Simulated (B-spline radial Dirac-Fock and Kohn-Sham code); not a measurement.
Bk²⁺ 4f5/2: cross section and angular parameters

System: Bk²⁺ in the configuration [Rn] 5f9; threshold 536.0 eV (orbital energy of the model). Model: Dirac-Hartree-Slater photoionisation with a Latter tail; cross sections with all multipoles, angular parameters from the dipole term and its interference with E2. Program: a B-spline atomic structure program.

```
hν (eV)  σ (kb)      β       γ      δ
    608     692  1.256   0.036  0.000
 1253.6     604  0.713  -0.053  0.024
   2000     175  0.983   0.079  0.067
   2500    90.1  1.046   0.206  0.091
 2984.4    51.8  1.073   0.334  0.111
   3350    35.6  1.080   0.428  0.125
   3560    29.1  1.081   0.482  0.133
   3750    24.5  1.080   0.529  0.140
   5110    8.38  1.048   0.834  0.189
   5410    6.83  1.038   0.894  0.199
   5430    6.74  1.038   0.898  0.200
   6000       ?      ?       ?      ?
   7400    2.15  0.968   1.235  0.267
   9360   0.872  0.903   1.495  0.330
  12100   0.314  0.823   1.773  0.415
```

Task: Give the values at 6000 eV.

Result: σ = 4.69 kb, β = 1.018, γ = 1.005, δ = 0.220.

Values without a named source are computed, but for edge energies of neutral atoms, which are taken from tables.
